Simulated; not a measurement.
Values are calculated unless marked as measured or tabulated.
Species: Al IV. Configuration: [Ne] (the NIST ground configuration). Code: a radial shooting solver on a logarithmic mesh with Libxc functionals. Model: scalar-relativistic Kohn-Sham, PBEsol, spin-polarised, spherical densities, finite nucleus; Fermi nuclear charge, rms radius 3.061 fm.

Normalised radial functions P(r) = r R(r), r in bohr:

```
   r/bohr * 1s, o 2s (the largest magnitude, 2.59, reaches the edge; | marks zero, & curves that meet)
 0.006377                             |o    *
 0.007788                             | o    *
 0.009589                             | o     *
  0.01171                             |  o      *
  0.01431                             |  o       *
  0.01747                             |  o         *
  0.02151                             |   o          *
  0.02628                             |    o            *
  0.03209                             |    o              *
   0.0392                             |     o               *
  0.04788                             |     o                 *
  0.05895                             |     o                   *
    0.072                             |     o                    *
  0.08794                             |     o                    *
   0.1074                             |    o                    *
   0.1322                             |  o                   *
   0.1615                             o                   *
   0.1973                          o  |              *
    0.241                       o     |          *
   0.2967                    o        |      *
   0.3624                 o           |   *
   0.4426                o            | *
   0.5406               o             |*
   0.6656                 o           *
   0.8129                   o         *
   0.9929                      o      *
    1.213                         o   *
    1.493                           o *
    1.824                            o*
    2.228                             &
```

1s: eigenvalue -1543.4 eV, 0 radial nodes, <r> = 0.120 bohr, 90 % of the charge inside 0.215 bohr. 2s: eigenvalue -142.27 eV, 1 radial node at r = 0.165 bohr, <r> = 0.624 bohr, 90 % of the charge inside 0.986 bohr.

Time and hardware: the calculation behind this took 0.08 s (wall time) on one thread (processor not recorded).
